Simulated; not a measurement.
# Nudged elastic band run: AlClH5NS

Input file:

```yaml
crystal:
  periodic: [false, false, false]
  atoms:
    - { symbol: Al, position_ang: [0.086602, 0.013925, 0.045572] }
    - { symbol: Cl, position_ang: [0.12074, -0.998936, 1.93375] }
    - { symbol: "N", position_ang: [1.610189, -0.017944, -0.860957] }
    - { symbol: H, position_ang: [2.475318, -0.389241, -0.518104] }
    - { symbol: H, position_ang: [1.708467, 0.240084, -1.824177] }
    - { symbol: H, position_ang: [-1.297838, 0.236631, -0.662561] }
    - { symbol: S, position_ang: [0.143705, 2.547478, 1.166212] }
    - { symbol: H, position_ang: [1.25017, 2.392399, 1.896691] }
    - { symbol: H, position_ang: [-0.691252, 2.327506, 2.184672] }
basis:
  gaussian: { orbitals: def2-SVP }
hamiltonian:
  xc: hf
neb:
  order_check: false
  images: 5
  f_tol: 0.03
  max_iterations: 60
  final_atoms:
    - { symbol: Al, position_ang: [0.09970599, 0.76169091, -0.37377652] }
    - { symbol: Cl, position_ang: [-0.39223043, -0.55965359, 2.85154762] }
    - { symbol: "N", position_ang: [1.66051939, 0.09925006, -0.86163415] }
    - { symbol: H, position_ang: [1.76884904, -0.74388244, -1.39335972] }
    - { symbol: H, position_ang: [2.56325993, 0.46500318, -0.62709603] }
    - { symbol: H, position_ang: [-1.26145679, 0.14401981, -0.84223613] }
    - { symbol: S, position_ang: [0.03130148, 2.64797769, 0.79316972] }
    - { symbol: H, position_ang: [1.35146073, 2.82191272, 0.91581411] }
    - { symbol: H, position_ang: [-0.41530833, 0.71558366, 2.8986691] }
  initial_path:
    images:
      - { positions_ang: [[0.086602, 0.013925, 0.045572], [0.12074, -0.998936, 1.93375], [1.610189, -0.017944, -0.860957], [2.475318, -0.389241, -0.518104], [1.708467, 0.240084, -1.824177], [-1.297838, 0.236631, -0.662561], [0.143705, 2.547478, 1.166212], [1.25017, 2.392399, 1.896691], [-0.691252, 2.327506, 2.184672]] }
      - { positions_ang: [[0.05400347, 0.01500978, 0.02583161], [0.06860644, -0.66997767, 2.14452303], [1.62684775, -0.01436668, -0.89336422], [2.35343024, -0.57012431, -0.75081066], [1.85013006, 0.46138923, -1.62331528], [-1.31670362, 0.17598025, -0.71039039], [0.14481649, 2.50885061, 1.05164347], [1.06282173, 2.40976246, 1.96903562], [-0.43785156, 2.03537834, 2.14794481]] }
      - { positions_ang: [[0.02140493, 0.01609456, 0.00609121], [0.01647288, -0.34101934, 2.35529606], [1.64350651, -0.01078936, -0.92577143], [2.23154249, -0.75100762, -0.98351732], [1.99179312, 0.68269445, -1.42245356], [-1.33556924, 0.1153295, -0.75821977], [0.14592799, 2.47022321, 0.93707495], [0.87547345, 2.42712592, 2.04138024], [-0.18445113, 1.74325067, 2.11121761]] }
      - { positions_ang: [[-0.0111936, 0.01717934, -0.01364918], [-0.03566069, -0.01206101, 2.56606909], [1.66016526, -0.00721204, -0.95817865], [2.10965473, -0.93189093, -1.21622397], [2.13345618, 0.90399968, -1.22159183], [-1.35443485, 0.05467875, -0.80604916], [0.14703948, 2.43159582, 0.82250642], [0.68812518, 2.44448938, 2.11372486], [0.06894931, 1.45112301, 2.07449042]] }
      - { positions_ang: [[0.02577293, 0.26534987, -0.13369163], [-0.15451727, -0.19459187, 2.6612286], [1.6602833, 0.02827532, -0.92599715], [1.99605283, -0.86922143, -1.27526922], [2.2767241, 0.75766751, -1.02342657], [-1.32344217, 0.0844591, -0.81811148], [0.10846015, 2.50372311, 0.81272752], [0.90923703, 2.57029716, 1.71442128], [-0.09246991, 1.20594322, 2.34921665]] }
      - { positions_ang: [[0.06273946, 0.51352039, -0.25373407], [-0.27337385, -0.37712273, 2.75638811], [1.66040135, 0.06376269, -0.89381565], [1.88245093, -0.80655194, -1.33431447], [2.41999201, 0.61133535, -0.8252613], [-1.29244948, 0.11423945, -0.83017381], [0.06988081, 2.5758504, 0.80294862], [1.13034888, 2.69610494, 1.31511769], [-0.25388912, 0.96076344, 2.62394287]] }
      - { positions_ang: [[0.09970599, 0.76169091, -0.37377652], [-0.39223043, -0.55965359, 2.85154762], [1.66051939, 0.09925006, -0.86163415], [1.76884904, -0.74388244, -1.39335972], [2.56325993, 0.46500318, -0.62709603], [-1.26145679, 0.14401981, -0.84223613], [0.03130148, 2.64797769, 0.79316972], [1.35146073, 2.82191272, 0.91581411], [-0.41530833, 0.71558366, 2.8986691]] }
```

Launched with:

```bash
$ dft run input.yaml --threads 2 --pin off --max-ram 3072MiB --backend cpu --events-out ev --progress --plain --runs-dir out
```

Output, in part (warnings, iteration lines, the closing report on the highest movable image, with atoms numbered from 0):

```
NEB end point (image 0): max|allowed force component| = 1.226e-2 eV/Å (the criterion of neb.relax_end_points is 1.000e-2)
NEB end point (image 6): max|allowed force component| = 1.979e-2 eV/Å (the criterion of neb.relax_end_points is 1.000e-2)
NEB iter   1: max|band force component| = 6.171e0 eV/Å  barrier→ = 3.9246 eV  barrier← = 3.0802 eV  Δτ_max = 0.2000 Å  (241 SCF iters)
NEB iter   2: max|band force component| = 2.303e0 eV/Å  barrier→ = 2.6680 eV  barrier← = 1.8237 eV  Δτ_max = 0.1991 Å  (155 SCF iters)
NEB iter   3: max|band force component| = 1.161e0 eV/Å  barrier→ = 2.0274 eV  barrier← = 1.1830 eV  Δτ_max = 0.2000 Å  (156 SCF iters)
NEB iter   4: max|band force component| = 1.121e0 eV/Å  barrier→ = 1.6393 eV  barrier← = 0.7949 eV  Δτ_max = 0.1980 Å  (154 SCF iters)
NEB iter   5: max|band force component| = 1.025e0 eV/Å  barrier→ = 1.2660 eV  barrier← = 0.4217 eV  Δτ_max = 0.2000 Å  (156 SCF iters)
NEB iter   6: max|band force component| = 9.544e-1 eV/Å  barrier→ = 1.2109 eV  barrier← = 0.3666 eV  Δτ_max = 0.1607 Å  (155 SCF iters)
NEB iter   7: max|band force component| = 9.001e-1 eV/Å  barrier→ = 1.2227 eV  barrier← = 0.3784 eV  Δτ_max = 0.2000 Å  (156 SCF iters)
NEB iter   8: max|band force component| = 8.088e-1 eV/Å  barrier→ = 1.2111 eV  barrier← = 0.3667 eV  Δτ_max = 0.1989 Å  (155 SCF iters)
NEB iter   9: max|band force component| = 8.093e-1 eV/Å  barrier→ = 1.1925 eV  barrier← = 0.3482 eV  Δτ_max = 0.1001 Å  (156 SCF iters)
NEB iter  10: max|band force component| = 5.184e-1 eV/Å  barrier→ = 1.1591 eV  barrier← = 0.3148 eV  Δτ_max = 0.1000 Å  (158 SCF iters)
NEB iter  11: max|band force component| = 3.411e-1 eV/Å  barrier→ = 1.1527 eV  barrier← = 0.3083 eV  CI = image 4  Δτ_max = 0.1002 Å  (159 SCF iters)
NEB iter  12: max|band force component| = 6.400e-1 eV/Å  barrier→ = 1.2254 eV  barrier← = 0.3811 eV  CI = image 4  Δτ_max = 0.0502 Å  (156 SCF iters)
NEB iter  13: max|band force component| = 6.735e-1 eV/Å  barrier→ = 1.2708 eV  barrier← = 0.4265 eV  CI = image 4  Δτ_max = 0.0502 Å  (160 SCF iters)
NEB iter  14: max|band force component| = 5.505e-1 eV/Å  barrier→ = 1.3149 eV  barrier← = 0.4705 eV  CI = image 4  Δτ_max = 0.0502 Å  (153 SCF iters)
NEB iter  15: max|band force component| = 4.748e-1 eV/Å  barrier→ = 1.3547 eV  barrier← = 0.5103 eV  CI = image 4  Δτ_max = 0.0503 Å  (160 SCF iters)
NEB iter  16: max|band force component| = 4.097e-1 eV/Å  barrier→ = 1.3988 eV  barrier← = 0.5545 eV  CI = image 4  Δτ_max = 0.0503 Å  (156 SCF iters)
NEB iter  17: max|band force component| = 3.699e-1 eV/Å  barrier→ = 1.4411 eV  barrier← = 0.5967 eV  CI = image 4  Δτ_max = 0.0963 Å  (149 SCF iters)
NEB iter  18: max|band force component| = 3.669e-1 eV/Å  barrier→ = 1.4614 eV  barrier← = 0.6171 eV  CI = image 4  Δτ_max = 0.0480 Å  (154 SCF iters)
NEB iter  19: max|band force component| = 3.093e-1 eV/Å  barrier→ = 1.4571 eV  barrier← = 0.6128 eV  CI = image 4  Δτ_max = 0.0229 Å  (158 SCF iters)
NEB iter  20: max|band force component| = 2.719e-1 eV/Å  barrier→ = 1.4520 eV  barrier← = 0.6077 eV  CI = image 4  Δτ_max = 0.0479 Å  (144 SCF iters)
NEB iter  21: max|band force component| = 2.160e-1 eV/Å  barrier→ = 1.4455 eV  barrier← = 0.6012 eV  CI = image 4  Δτ_max = 0.0953 Å  (155 SCF iters)
NEB iter  22: max|band force component| = 1.797e-1 eV/Å  barrier→ = 1.4354 eV  barrier← = 0.5910 eV  CI = image 4  Δτ_max = 0.0955 Å  (161 SCF iters)
NEB iter  23: max|band force component| = 1.868e-1 eV/Å  barrier→ = 1.4271 eV  barrier← = 0.5827 eV  CI = image 4  Δτ_max = 0.0479 Å  (153 SCF iters)
NEB iter  24: max|band force component| = 1.839e-1 eV/Å  barrier→ = 1.4234 eV  barrier← = 0.5791 eV  CI = image 4  Δτ_max = 0.0479 Å  (154 SCF iters)
NEB iter  25: max|band force component| = 1.925e-1 eV/Å  barrier→ = 1.4199 eV  barrier← = 0.5756 eV  CI = image 4  Δτ_max = 0.0240 Å  (156 SCF iters)
NEB iter  26: max|band force component| = 1.946e-1 eV/Å  barrier→ = 1.4182 eV  barrier← = 0.5739 eV  CI = image 4  Δτ_max = 0.0240 Å  (144 SCF iters)
NEB iter  27: max|band force component| = 2.062e-1 eV/Å  barrier→ = 1.4165 eV  barrier← = 0.5722 eV  CI = image 4  Δτ_max = 0.0120 Å  (150 SCF iters)
NEB iter  28: max|band force component| = 1.913e-1 eV/Å  barrier→ = 1.4156 eV  barrier← = 0.5713 eV  CI = image 4  Δτ_max = 0.0120 Å  (129 SCF iters)
NEB iter  29: max|band force component| = 1.875e-1 eV/Å  barrier→ = 1.4148 eV  barrier← = 0.5704 eV  CI = image 4  Δτ_max = 0.0240 Å  (126 SCF iters)
NEB iter  30: max|band force component| = 1.777e-1 eV/Å  barrier→ = 1.4130 eV  barrier← = 0.5687 eV  CI = image 4  Δτ_max = 0.0479 Å  (135 SCF iters)
NEB iter  31: max|band force component| = 1.586e-1 eV/Å  barrier→ = 1.4100 eV  barrier← = 0.5656 eV  CI = image 4  Δτ_max = 0.0958 Å  (153 SCF iters)
NEB iter  32: max|band force component| = 1.342e-1 eV/Å  barrier→ = 1.4055 eV  barrier← = 0.5612 eV  CI = image 4  Δτ_max = 0.1889 Å  (161 SCF iters)
NEB iter  33: max|band force component| = 1.606e-1 eV/Å  barrier→ = 1.4032 eV  barrier← = 0.5589 eV  CI = image 4  Δτ_max = 0.0952 Å  (158 SCF iters)
NEB iter  34: max|band force component| = 2.553e-1 eV/Å  barrier→ = 1.4021 eV  barrier← = 0.5578 eV  CI = image 4  Δτ_max = 0.0480 Å  (162 SCF iters)
NEB iter  35: max|band force component| = 2.841e-1 eV/Å  barrier→ = 1.4016 eV  barrier← = 0.5572 eV  CI = image 4  Δτ_max = 0.0240 Å  (164 SCF iters)
NEB iter  36: max|band force component| = 2.636e-1 eV/Å  barrier→ = 1.4013 eV  barrier← = 0.5569 eV  CI = image 4  Δτ_max = 0.0240 Å  (149 SCF iters)
NEB iter  37: max|band force component| = 3.641e-1 eV/Å  barrier→ = 1.4012 eV  barrier← = 0.5569 eV  CI = image 4  Δτ_max = 0.0120 Å  (149 SCF iters)
NEB iter  38: max|band force component| = 9.623e-2 eV/Å  barrier→ = 1.4012 eV  barrier← = 0.5568 eV  CI = image 4  Δτ_max = 0.0239 Å  (129 SCF iters)
NEB iter  39: max|band force component| = 8.715e-2 eV/Å  barrier→ = 1.4012 eV  barrier← = 0.5568 eV  CI = image 4  Δτ_max = 0.0239 Å  (147 SCF iters)
NEB iter  40: max|band force component| = 8.573e-2 eV/Å  barrier→ = 1.4012 eV  barrier← = 0.5568 eV  CI = image 4  Δτ_max = 0.0239 Å  (143 SCF iters)
NEB iter  41: max|band force component| = 8.448e-2 eV/Å  barrier→ = 1.4012 eV  barrier← = 0.5568 eV  CI = image 4  Δτ_max = 0.0475 Å  (148 SCF iters)
NEB iter  42: max|band force component| = 8.782e-2 eV/Å  barrier→ = 1.4011 eV  barrier← = 0.5568 eV  CI = image 4  Δτ_max = 0.0480 Å  (144 SCF iters)
NEB iter  43: max|band force component| = 9.703e-2 eV/Å  barrier→ = 1.4011 eV  barrier← = 0.5568 eV  CI = image 4  Δτ_max = 0.0480 Å  (141 SCF iters)
NEB iter  44: max|band force component| = 1.457e-1 eV/Å  barrier→ = 1.4011 eV  barrier← = 0.5568 eV  CI = image 4  Δτ_max = 0.0239 Å  (140 SCF iters)
NEB iter  45: max|band force component| = 1.593e-1 eV/Å  barrier→ = 1.4011 eV  barrier← = 0.5568 eV  CI = image 4  Δτ_max = 0.0239 Å  (131 SCF iters)
NEB iter  46: max|band force component| = 1.655e-1 eV/Å  barrier→ = 1.4011 eV  barrier← = 0.5568 eV  CI = image 4  Δτ_max = 0.0239 Å  (140 SCF iters)
NEB iter  47: max|band force component| = 1.806e-1 eV/Å  barrier→ = 1.4011 eV  barrier← = 0.5568 eV  CI = image 4  Δτ_max = 0.0239 Å  (138 SCF iters)
NEB iter  48: max|band force component| = 1.953e-1 eV/Å  barrier→ = 1.4011 eV  barrier← = 0.5568 eV  CI = image 4  Δτ_max = 0.0478 Å  (124 SCF iters)
NEB iter  49: max|band force component| = 6.875e-2 eV/Å  barrier→ = 1.4011 eV  barrier← = 0.5568 eV  CI = image 4  Δτ_max = 0.0952 Å  (135 SCF iters)
NEB iter  50: max|band force component| = 8.291e-2 eV/Å  barrier→ = 1.4011 eV  barrier← = 0.5568 eV  CI = image 4  Δτ_max = 0.0478 Å  (134 SCF iters)
NEB iter  51: max|band force component| = 8.639e-2 eV/Å  barrier→ = 1.4011 eV  barrier← = 0.5568 eV  CI = image 4  Δτ_max = 0.0238 Å  (134 SCF iters)
NEB iter  52: max|band force component| = 8.298e-2 eV/Å  barrier→ = 1.4011 eV  barrier← = 0.5568 eV  CI = image 4  Δτ_max = 0.0239 Å  (132 SCF iters)
NEB iter  53: max|band force component| = 6.744e-2 eV/Å  barrier→ = 1.4011 eV  barrier← = 0.5568 eV  CI = image 4  Δτ_max = 0.0239 Å  (129 SCF iters)
NEB iter  54: max|band force component| = 4.686e-2 eV/Å  barrier→ = 1.4011 eV  barrier← = 0.5568 eV  CI = image 4  Δτ_max = 0.0239 Å  (131 SCF iters)
NEB iter  55: max|band force component| = 4.318e-2 eV/Å  barrier→ = 1.4011 eV  barrier← = 0.5568 eV  CI = image 4  Δτ_max = 0.0239 Å  (132 SCF iters)
NEB iter  56: max|band force component| = 4.560e-2 eV/Å  barrier→ = 1.4011 eV  barrier← = 0.5568 eV  CI = image 4  Δτ_max = 0.0119 Å  (132 SCF iters)
NEB iter  57: max|band force component| = 3.511e-2 eV/Å  barrier→ = 1.4011 eV  barrier← = 0.5568 eV  CI = image 4  Δτ_max = 0.0119 Å  (117 SCF iters)
NEB iter  58: max|band force component| = 2.618e-2 eV/Å  barrier→ = 1.4011 eV  barrier← = 0.5568 eV  CI = image 4  Δτ_max = 0.0000 Å  (292 SCF iters)
Total energy: -31456.05433042 eV, -1155.9886749634 hartree
Atom 0 at     0.025146     0.399000    -0.016469 Å, force    -0.000003     0.000023    -0.000018 eV/Å
Atom 1 at    -0.084761    -0.339129     2.334595 Å, force    -0.000014    -0.000029     0.000021 eV/Å
Atom 2 at     1.609797     0.087456    -0.741917 Å, force    -0.000113    -0.000007     0.000006 eV/Å
Atom 3 at     1.756215    -0.599642    -1.457315 Å, force     0.000075    -0.000007    -0.000008 eV/Å
Atom 4 at     2.494639     0.448238    -0.442310 Å, force     0.000021     0.000014    -0.000003 eV/Å
Atom 5 at    -1.325854    -0.056524    -0.661111 Å, force     0.000003    -0.000005     0.000006 eV/Å
Atom 6 at    -0.124663     2.498258     1.065729 Å, force     0.000030    -0.000019     0.000007 eV/Å
Atom 7 at     1.186130     2.757334     1.125795 Å, force    -0.000003     0.000005    -0.000006 eV/Å
Atom 8 at    -0.130548     1.156913     2.154101 Å, force     0.000005     0.000025    -0.000005 eV/Å
Dipole moment:     0.445731     0.104114    -0.073509 e Å
```

It converged. The profile has 2 maxima (images 2, 4) with wells between them (image 3): this band takes more than one step, which may be the mechanism or a detour left from its start path. Neighbouring images differ by up to 1.3 eV, so the band resolves the path poorly. A vibrational analysis at the climbing image gives one clearly imaginary mode, 1202i cm⁻¹: a first-order saddle point. The orbitals stay closed-shell, which can raise the energy where a bond breaks towards radicals; this wasn't checked here.

Final band (atoms are numbered from 1 in the order of the input):

| image | path coordinate (Å) | energy (eV) | Al1–Cl2 (Å) | S7–H9 (Å) | Cl2–H9 (Å) |
| --- | --- | --- | --- | --- | --- |
| 0 | 0.00 | 0.00 | 2.14 | 1.34 | 3.43 |
| 1 | 1.13 | 0.14 | 2.15 | 1.34 | 3.40 |
| 2 | 2.26 | 0.16 | 2.15 | 1.34 | 3.30 |
| 3 | 3.40 | 0.10 | 2.17 | 1.34 | 2.71 |
| 4 | 4.53 | 1.40 | 2.47 | 1.73 | 1.51 |
| 5 | 5.23 | 0.94 | 2.99 | 2.42 | 1.29 |
| 6 | 5.92 | 0.84 | 3.52 | 2.89 | 1.28 |

Time of the run: 4.2 min on 2 threads of Arm Neoverse V1, on a shared host, peak memory 0.17 GiB.
